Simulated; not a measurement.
Results at the PBE0-D4/def2-TZVP geometry: HOMO–LUMO gap (PBE0/def2-TZVPP) 5.67 eV; HOMO energy (ωB97M-V/def2-TZVPP) -9.54 eV; HOMO energy (PBE/def2-TZVPP) -6.22 eV.

Task: Which molecule gave them?
A. `C#C[SiH2][CH](F)[AlH2]`
B. `C[SiH2][SiH2][SeH]`
C. `F[C]1=C([SiH3])[CH2][AlH]1`
D. `O=[CH][AlH][F]`

Result: C. The others give `C[SiH2][SiH2][SeH]`: 6.48, -8.98, -5.77; `O=[CH][AlH][F]`: 4.49, -9.24, -5.55; `C#C[SiH2][CH](F)[AlH2]`: 6.08, -9.44, -5.95.

Wall-clock time of a run on species here: PBE0-D4/def2-TZVP vibrational analysis, 56 s. It ran on 2 threads of Arm Neoverse V1. Shared host; development build.
